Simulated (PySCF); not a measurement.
## Spin states and ions at one geometry of At(CH3)I2

PySCF 2.14.0, RKS BP86, At def2-SVP with ECP60, C def2-SVP, H def2-SVP, I def2-SVP with ECP28; non-relativistic Hamiltonian with scalar-relativistic core potentials where named; density fitting; no spin-orbit coupling; singlets restricted, open shells unrestricted. The geometry is relaxed for charge 0, singlet, vacuum:

```xyz
7

At    0.1463    0.0000   -0.1515
C     2.4423    0.0000   -0.2807
H     2.6855    0.0000   -1.3564
H     2.7453    0.9269    0.2367
H     2.7453   -0.9269    0.2367
I     0.0866    3.0215   -0.1499
I     0.0866   -3.0215   -0.1499
```

Energies count from the relaxed state; an electron taken off or put on is at rest in vacuum. Charges and spins are Mulliken's.

Question: Order these states by energy, lowest first.
A. charge 0, singlet, vacuum
B. charge -1, doublet, vacuum
C. charge +1, doublet, vacuum
D. charge 0, triplet, vacuum

Answer: B (-1.76 eV), A (0.00 eV), D (1.79 eV), C (8.43 eV).

Question: How do charge and spin on the first atom follow?

Answer: 
```json
{"state": "charge 0, singlet, vacuum", "spin squared": "0.00", "charge on At1 (e)": "0.40", "spin on At1 (e)": "0.00", "dipole about the centre of mass (D)": "2.08"}
{"state": "charge 0, triplet, vacuum", "spin squared": "2.00", "charge on At1 (e)": "0.30", "spin on At1 (e)": "0.59", "dipole about the centre of mass (D)": "1.86"}
{"state": "charge +1, doublet, vacuum", "spin squared": "0.75", "charge on At1 (e)": "0.50", "spin on At1 (e)": "0.14", "dipole about the centre of mass (D)": "2.63"}
{"state": "charge -1, doublet, vacuum", "spin squared": "0.75", "charge on At1 (e)": "0.19", "spin on At1 (e)": "0.40", "dipole about the centre of mass (D)": "1.28"}
```

With an electron taken off (doublet) the charges change, summed by element, by At +0.10 e, C +0.00 e, H +0.10 e, I +0.80 e. The vertical ionisation energy is 8.43 eV, against −ε(HOMO) = 6.00 eV of the relaxed state. The level lies 2.4 eV too high, as is usual for semilocal functionals and global hybrids, which keep a self-interaction error.

With an electron put on (doublet) the charges change, summed by element, by At -0.20 e, C +0.01 e, H -0.13 e, I -0.68 e. The vertical electron affinity is 1.76 eV, against −ε(LUMO) = 4.23 eV of the relaxed state. The basis has no diffuse functions, which an added electron needs. The added electron's level lies above zero.

Open shells may have lower solutions than those found.

Time and hardware: 5 timed runs behind this (inputs of 7 atoms) took 3.6 to 92 s of wall time each (median 12 s), on 2 threads of Arm Neoverse V2. The hosts were shared with other jobs, which can slow a run.
